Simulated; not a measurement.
Results of a calculation; reference values are marked as such.
Kinetic energies: the exact non-interacting value of the Kohn-Sham orbitals and orbital-free approximations, as 100 (|E| - |E exact|)/|E exact|, negative where the magnitude is too small. Species: Sr [Kr] 5s2; Cu [Ar] 3d10 4s1; Cs+ [Xe]; Li2+ 1s1. Level of theory: non-relativistic Kohn-Sham, exchange-only LDA, spin-polarised, spherical densities, point nucleus (a radial shooting solver on a logarithmic mesh with Libxc functionals). Every spin shell is full or empty, so the densities are truly spherical. Functionals are evaluated on that one density, not self-consistently.

| functional | Sr | Cu | Cs+ | Li2+ |
|---|---|---|---|---|
| exact (hartree) | 3126.00 | 1635.24 | 7545.16 | 4.36812 |
| Thomas-Fermi | -5.77 | -6.47 | -5.17 | -8.49 |
| von Weizsacker | -54.52 | -50.13 | -59.75 | 0.00 |
| TF + vW | +39.71 | +43.41 | +35.08 | +91.51 |
| TF + vW/9 | -0.71 | -0.93 | -0.70 | +2.62 |
| TF + vW/5 | +3.33 | +3.51 | +2.88 | +11.51 |
| LC94 | +0.05 | -0.16 | +0.04 | +2.13 |
| APBEK | +0.12 | -0.07 | +0.09 | +1.98 |
| revAPBEK | +0.33 | +0.17 | +0.26 | +2.87 |
| Thakkar | -0.49 | -0.59 | -0.63 | +2.33 |
| Pearson | -1.03 | -1.36 | -0.92 | -2.44 |
| LKT | +21.29 | +23.58 | +18.45 | +62.41 |
| PG1 | +16.80 | +18.67 | +14.46 | +55.06 |
| DePristo-Kress | -0.08 | -0.24 | -0.13 | +2.77 |
| Ernzerhof | -0.39 | -0.53 | -0.44 | +6.50 |

Cost: 4 timed runs behind this took 0.08 to 0.3 s of wall time each, on one thread (processor not recorded).
